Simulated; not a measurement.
Results of a calculation; reference values are marked as such.
All-electron atom: Rf+ in [Rn] 5f14 6d1 7p2 (not the ground configuration).

Code: a radial shooting solver on a logarithmic mesh with Libxc functionals. Model: Dirac Kohn-Sham, PBE, spin-unpolarised, spherical densities, finite nucleus; open shells fill j = l - 1/2 first; Fermi nuclear charge, rms radius 5.95 fm (estimated from 0.836 A^(1/3) + 0.57 fm).

Energy parts (eV):
| part | energy |
|---|---|
| total | -1053419.38 |
| kinetic | 1397418.65 |
| electron-nucleus | -2818386.88 |
| Hartree | 384022.28 |
| exchange-correlation | -16473.44 |

Orbitals (lengths in bohr, moments of r in powers of bohr; r(max) is where P^2 peaks; r(90%) holds 90 % of the orbital's charge):
[
 {"orbital": "1s1/2", "occ.": "2", "eigenvalue (eV)": "-157131.3", "r(max)": "0.006357", "<r>": "0.01125", "<r^4>": "9.894e-08", "r(90%)": "0.0212"},
 {"orbital": "2s1/2", "occ.": "2", "eigenvalue (eV)": "-30835.16", "r(max)": "0.03978", "<r>": "0.04625", "<r^4>": "0.00001250", "r(90%)": "0.0741"},
 {"orbital": "2p1/2", "occ.": "2", "eigenvalue (eV)": "-29925.81", "r(max)": "0.02712", "<r>": "0.03662", "<r^4>": "6.793e-06", "r(90%)": "0.0632"},
 {"orbital": "2p3/2", "occ.": "4", "eigenvalue (eV)": "-22734.22", "r(max)": "0.03777", "<r>": "0.04863", "<r^4>": "0.00001646", "r(90%)": "0.0792"},
 {"orbital": "3s1/2", "occ.": "2", "eigenvalue (eV)": "-8084.263", "r(max)": "0.1133", "<r>": "0.1214", "<r^4>": "0.0004451", "r(90%)": "0.180"},
 {"orbital": "3p1/2", "occ.": "2", "eigenvalue (eV)": "-7652.712", "r(max)": "0.1039", "<r>": "0.1130", "<r^4>": "0.0003663", "r(90%)": "0.172"},
 {"orbital": "3p3/2", "occ.": "4", "eigenvalue (eV)": "-5943.677", "r(max)": "0.1247", "<r>": "0.1344", "<r^4>": "0.0006947", "r(90%)": "0.202"},
 {"orbital": "3d3/2", "occ.": "4", "eigenvalue (eV)": "-5266.688", "r(max)": "0.09487", "<r>": "0.1151", "<r^4>": "0.0004255", "r(90%)": "0.179"},
 {"orbital": "3d5/2", "occ.": "6", "eigenvalue (eV)": "-4949.213", "r(max)": "0.1002", "<r>": "0.1211", "<r^4>": "0.0005051", "r(90%)": "0.187"},
 {"orbital": "4s1/2", "occ.": "2", "eigenvalue (eV)": "-2209.762", "r(max)": "0.2510", "<r>": "0.2612", "<r^4>": "0.008539", "r(90%)": "0.374"},
 {"orbital": "4p1/2", "occ.": "2", "eigenvalue (eV)": "-2004.924", "r(max)": "0.2457", "<r>": "0.2575", "<r^4>": "0.008391", "r(90%)": "0.374"},
 {"orbital": "4p3/2", "occ.": "4", "eigenvalue (eV)": "-1532.907", "r(max)": "0.2845", "<r>": "0.2977", "<r^4>": "0.01468", "r(90%)": "0.429"},
 {"orbital": "4d3/2", "occ.": "4", "eigenvalue (eV)": "-1211.339", "r(max)": "0.2708", "<r>": "0.2903", "<r^4>": "0.01438", "r(90%)": "0.429"},
 {"orbital": "4d5/2", "occ.": "6", "eigenvalue (eV)": "-1129.663", "r(max)": "0.2813", "<r>": "0.3016", "<r^4>": "0.01659", "r(90%)": "0.444"},
 {"orbital": "4f5/2", "occ.": "6", "eigenvalue (eV)": "-706.0587", "r(max)": "0.2329", "<r>": "0.2826", "<r^4>": "0.01469", "r(90%)": "0.433"},
 {"orbital": "4f7/2", "occ.": "8", "eigenvalue (eV)": "-682.8520", "r(max)": "0.2374", "<r>": "0.2879", "<r^4>": "0.01572", "r(90%)": "0.440"},
 {"orbital": "5s1/2", "occ.": "2", "eigenvalue (eV)": "-530.6391", "r(max)": "0.5066", "<r>": "0.5261", "<r^4>": "0.1337", "r(90%)": "0.741"},
 {"orbital": "5p1/2", "occ.": "2", "eigenvalue (eV)": "-443.5526", "r(max)": "0.5146", "<r>": "0.5391", "<r^4>": "0.1513", "r(90%)": "0.766"},
 {"orbital": "5p3/2", "occ.": "4", "eigenvalue (eV)": "-317.1249", "r(max)": "0.5905", "<r>": "0.6223", "<r^4>": "0.2687", "r(90%)": "0.884"},
 {"orbital": "5d3/2", "occ.": "4", "eigenvalue (eV)": "-189.9615", "r(max)": "0.6197", "<r>": "0.6732", "<r^4>": "0.3954", "r(90%)": "0.976"},
 {"orbital": "5d5/2", "occ.": "6", "eigenvalue (eV)": "-171.4981", "r(max)": "0.6428", "<r>": "0.7008", "<r^4>": "0.4657", "r(90%)": "1.02"},
 {"orbital": "5f5/2", "occ.": "6", "eigenvalue (eV)": "-29.2157", "r(max)": "0.7352", "<r>": "0.9267", "<r^4>": "2.104", "r(90%)": "1.45"},
 {"orbital": "5f7/2", "occ.": "8", "eigenvalue (eV)": "-26.2269", "r(max)": "0.7510", "<r>": "0.9560", "<r^4>": "2.450", "r(90%)": "1.51"},
 {"orbital": "6s1/2", "occ.": "2", "eigenvalue (eV)": "-86.9911", "r(max)": "1.049", "<r>": "1.144", "<r^4>": "3.065", "r(90%)": "1.62"},
 {"orbital": "6p1/2", "occ.": "2", "eigenvalue (eV)": "-59.8329", "r(max)": "1.126", "<r>": "1.257", "<r^4>": "4.686", "r(90%)": "1.81"},
 {"orbital": "6p3/2", "occ.": "4", "eigenvalue (eV)": "-39.2351", "r(max)": "1.341", "<r>": "1.525", "<r^4>": "10.35", "r(90%)": "2.21"},
 {"orbital": "6d3/2", "occ.": "1", "eigenvalue (eV)": "-11.6312", "r(max)": "1.789", "<r>": "2.289", "<r^4>": "67.01", "r(90%)": "3.54"},
 {"orbital": "6d5/2", "occ.": "0", "eigenvalue (eV)": "-10.4436", "r(max)": "1.905", "<r>": "2.452", "<r^4>": "88.34", "r(90%)": "3.79"},
 {"orbital": "7p1/2", "occ.": "2", "eigenvalue (eV)": "-8.7891", "r(max)": "3.172", "<r>": "3.638", "<r^4>": "334.9", "r(90%)": "5.29"},
 {"orbital": "7p3/2", "occ.": "0", "eigenvalue (eV)": "-6.8504", "r(max)": "3.801", "<r>": "4.320", "<r^4>": "651.2", "r(90%)": "6.25"}
]

The highest occupied level is 7p1/2 at -8.789 eV. The configuration is held as typed, so some empty levels lie below it. The electron density at the nucleus is 1.719e+07 e/bohr^3.

Timing: the run behind this needed 0.3 s of wall time on one thread (processor not recorded).
